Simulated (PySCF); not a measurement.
A side-by-side comparison of computed properties.

First species: C3H12N2Si.
SMILES: `[SiH3]NN(CC)C`

Second species: C₃H₁₀N₂Si₂.
Atom-mapped SMILES: `[CH2:1]=[C:2]([CH3:3])[SiH:4]1[NH:5][SiH2:6][NH:7]1` (hydrogens: H8, H9 on C1; H10, H11, H12 on C3; H13 on Si4; H14 on N5; H15, H16 on Si6; H17 on N7)

Levels: CAM-B3LYP/def2-SVPD for dipole moment, HOMO energy, LUMO energy, HOMO–LUMO gap, static isotropic polarisability and electronic spatial extent ⟨r²⟩ about the centre of nuclear charge; TDDFT CAM-B3LYP/def2-SVPD for lowest singlet excitation; TDA CAM-B3LYP/def2-SVPD for lowest triplet excitation (Tamm–Dancoff); GFN2-xTB for rotational constant A and rotational constant C. Geometries: GFN2-xTB. Each structure is a single optimised conformer of the isolated species, non-relativistic unless stated. Electronic properties by PySCF.

The conformers computed, where there is a choice (atom-mapped SMILES and torsion angles):
- `[CH3:1][CH2:2][N:3]([CH3:4])[NH:5][SiH3:6]`: C1–C2–N3–C4 173°, C2–N3–N5–Si6 -70°
- `[CH2:1]=[C:2]([CH3:3])[SiH:4]1[NH:5][SiH2:6][NH:7]1`: C1–C2–Si4–N5 -130°

Q: Which has the higher ⟨r²⟩?

A: The second: 1226 bohr² against 891 bohr², a difference of 335 bohr².

Q: Which of the two has the higher dipole moment, and by how much?

A: The first: 0.53 D against 0.31 D, a difference of 0.22 D.

Q: Which of the two has the higher S1 energy, and by how much?

A: The first: 5.93 eV against 5.52 eV, a difference of 0.41 eV.

Q: Which of the two has the higher static isotropic polarisability, and by how much?

A: The second: 97.5 au against 80.9 au, a difference of 16.6 au.

Q: Which has the higher HOMO energy?

A: The first: -7.75 eV against -8.33 eV, a difference of 0.58 eV.

Q: Which has the higher HOMO–LUMO gap?

A: The first: 8.88 eV against 8.78 eV, a difference of 0.10 eV.

Q: Which of the two has the higher rotational constant C, and by how much?

A: The first: 1.523 GHz against 1.055 GHz, a difference of 0.468 GHz.

Q: Which has the higher rotational constant A?

A: The second: 3.954 GHz against 3.629 GHz, a difference of 0.325 GHz.

On the first: No computed singlet falls in the visible range (750 to 380 nm, 1.65 to 3.26 eV); S1 lies 2.67 eV above its blue end. The principal polarisabilities are 72.5, 81.6 and 88.6 au; their mean is the isotropic value.

On the second: The 8 singlets span 5.52 to 7.35 eV, and their oscillator strengths add up to 0.39. The principal polarisabilities are 77.5, 92.2 and 122.7 au; their mean is the isotropic value.

Of two timed runs behind this (TDDFT CAM-B3LYP/def2-SVPD; inputs of 17 to 18 atoms), the shorter took 38 s of wall time and the longer 63 s, on one thread of AMD EPYC 9R14 or Intel Xeon. The hosts were shared, so the times are rough.
